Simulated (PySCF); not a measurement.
**Structure elucidation problem**

Molecular formula: C₈H₉F. Simulated spectra:

¹H NMR (400 MHz, computed): δ 6.33 (m, 1H), 5.82 (m, 1H), 5.49 (m, 2H), 1.51 (m, 1H), 0.92 (m, 2H), 0.72 (m, 2H).

¹³C{¹H} NMR (computed): δ 146.3 (CH), 116.9 (CH), 115.0 (C), 85.8 (CH2), 78.4 (C), 12.9 (CH2), 3.5 (CH).

- GIAO PBE0/pcSseg-1 shieldings
- geometry: GFN2-xTB
- program: PySCF
- one conformer, equivalent nuclei averaged, no relativistic terms, in vacuum

δ = σ(ref) − σ, references computed at the same level: ¹H (σref 31.72) and ¹³C (σref 186.93) against TMS.

Choose the structure that fits.
A. FC/C=C\C#CC1CC1
B. C=CC1=C[C@@H](F)CC1=C
C. C=CC(=C)C(=C)/C=C\F
D. C=CC(=C)C1=C[C@H](F)C1
E. CCc1cccc(F)c1

Results:

A. 

- The formula gives 4 degrees of unsaturation (1 ring in the answer).
- 7 carbon signals for 8 carbons: some carbons are equivalent by symmetry or fast rotation.
- Carbon types of the structure: 2 × C, 3 × CH, 3 × CH2, which accounts for all hydrogens.
- δC 146.3, 116.9: alkene CH; the olefinic region.
- δC 115.0, 78.4: alkyne carbon.
- δC 85.8: allylic sp3 CH2 bonded to F; deshielded by the electronegative neighbour.
- δC 12.9, 3.5: three-membered-ring carbon; carbons of three-membered rings are unusually shielded.
- δH 6.33, 5.82: hydrogen on an alkene CH; attached to an sp2 carbon and in the plane of the double bond.

The others: C=CC1=C[C@@H](F)CC1=C would give 8 carbon signals, not 7; C=CC(=C)C(=C)/C=C\F would give 8 carbon signals, not 7; C=CC(=C)C1=C[C@H](F)C1 would give 8 carbon signals, not 7; CCc1cccc(F)c1 would give 8 carbon signals, not 7.

Splittings by ¹⁹F in the carbon and heteronuclear signals aren't shown, as no couplings were computed. Shifts are as computed. Against solution values, carbons near 30 ppm lie about +3 ppm off and those near 130 ppm about +5 ppm. Of 1309 compounds with measured shifts, 239 miss one by over three times the rms of a fit or turn the order of signals round; such compounds aren't used in these exercises. No couplings were computed; multiplicities are counted from neighbouring protons, with m where these are inequivalent, close in shift, in a saturated or five-membered ring or joined by F or P, and br s for small geminal =CH2 splittings.

Time and hardware: 5 timed runs behind this (PBE0/pcSseg-1 NMR shielding; inputs of 18 atoms) took 35 s to 1.8 min of wall time each (median 87 s), on one thread of various Arm Neoverse and Intel Xeon processors. The hosts were shared, so the times are rough.
